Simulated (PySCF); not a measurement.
Electrostatic solvation of a mixed set.

All values: PBE0/pcSseg-1 (PySCF, non-relativistic), each on one gas-phase PBE0-D3(BJ)/def2-SVP geometry that isn't relaxed in the solvent. The solvent is an IEF-PCM continuum (Bondi radii, 1.10 Å for H, scaled by 1.2). The model holds no explicit solvent molecules, cavitation or dispersion. Spin–orbit coupling is left out although an atom past zinc is present.

**Question.** Order them by E(solvent) − E(gas) in chloroform (ε = 4.711), most negative first (kcal/mol).
A. `F[CH](F)[GeH3]`
B. `[CH2:1]=[CH:2][C@@H:3]1[C@H:4]2[C@@H:5]([C:6]#[N:7])[C@@H:8]12` with C1–C2–C3–C4 33°
C. `[CH3:1][C:2](=[O:3])[CH2:4][P@@H+:5]([CH3:6])[CH2:7][SiH3:8]` (charge +1) with C1–C2–C4–P5 -179°, C2–C4–P5–C6 170°, C4–P5–C7–Si8 172°
D. `[BH2:1][CH:2]([CH3:3])[CH3:4]` with H–B1–C2–C3 163° and -24°
E. `CC#CC[Se-]`
F. `[CH2:1]=[CH:2][c:3]1[cH:4][cH:5][cH:6][cH:7][n:8]1` with C1–C2–C3–C4 180°
G. trifluoroethylene, `FC=C(F)F`

**Answer.** E (-51.2), C (-43.5), B (-5.4), F (-3.4), A (-1.9), G (-1.4), D (-0.6).

| SMILES | charge | ΔE (kcal/mol) | polarisation term (kcal/mol) | HOMO shift (eV) | dipole gas (D) | dipole solvent (D) | atoms |
| --- | --- | --- | --- | --- | --- | --- | --- |
| CC#CC[Se-] | -1 | -51.2 | -53.5 | -4.13 | – | – | 10 |
| CC(=O)C[P@@H+](C)C[SiH3] | 1 | -43.5 | -44.8 | +2.97 | – | – | 22 |
| C=C[C@@H]1[C@H]2[C@@H](C#N)[C@@H]12 | 0 | -5.4 | -6.2 | +0.22 | 4.68 | 5.63 | 15 |
| C=Cc1ccccn1 | 0 | -3.4 | -3.9 | -0.05 | 1.84 | 2.48 | 15 |
| F[CH](F)[GeH3] | 0 | -1.9 | -2.0 | +0.12 | 1.84 | 2.13 | 8 |
| FC=C(F)F | 0 | -1.4 | -1.5 | +0.13 | 1.25 | 1.44 | 6 |
| BC(C)C | 0 | -0.6 | -0.7 | +0.11 | 0.67 | 0.80 | 13 |

The ions come first: each gains 43.5 kcal/mol or more, the neutral species gain 5.4 at most. The polarisation term is half the interaction of the solute with the induced surface charges. No dipole is given for ions, as it depends on the origin.

Time and hardware: 14 timed runs behind this (PBE0/pcSseg-1 NMR shielding; inputs of 6 to 22 atoms) took 4.2 to 66 s of wall time each (median 11 s), on one thread of various Arm Neoverse and Intel Xeon processors (where recorded). Some hosts were shared with other jobs, which can slow a run.
